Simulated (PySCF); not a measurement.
Mo(CO)6, C6MoO6 (singlet state).
Bonds: Mo1–C2, Mo1–C4, Mo1–C6, Mo1–C8, Mo1–C10, Mo1–C12, C2–O3, C4–O5, C6–O7, C8–O9, C10–O11, C12–O13.

Level of theory: PBE0-D3(BJ)/def2-SVP geometry optimisation, gas phase, def2 core potentials past Kr (PySCF 2.14.0).

Question: List the bond lengths and angles at this level.

Answer: 
| bond | length (bohr) |
| --- | --- |
| Mo1–C2 and 5 like bonds | 3.879 |
| C2–O3 and 5 like bonds | 2.157 |

Bonds in one row agree within 0.02 bohr and their mean is given. A selection of angles:
| angle | degrees |
| --- | --- |
| C2–Mo1–C4 | 179.9 |
| C2–Mo1–C6 | 90.1 |
| Mo1–C2–O3 | 179.9 |

Mo1 (molybdenum bonded to 6 C) is octahedral (the three widest angles are 179.9°, 179.9° and 179.9°, the others run from 89.9° to 90.1°). All 6 C–Mo bonds measure 2.053 Å. All 6 C–O bonds measure 1.141 Å.

Point group: Oh (tolerance 0.08 Å). No PBE0-D3(BJ)/def2-SVP frequencies stand behind this structure, so it isn't proved a minimum.

The PBE0-D3(BJ)/def2-SVP geometry optimisation behind this (13 atoms in its input) took 2.3 min of wall time on 4 threads of Intel Xeon Platinum 8488C, with a peak memory of 1.1 GiB. The host was shared, so the time is rough.
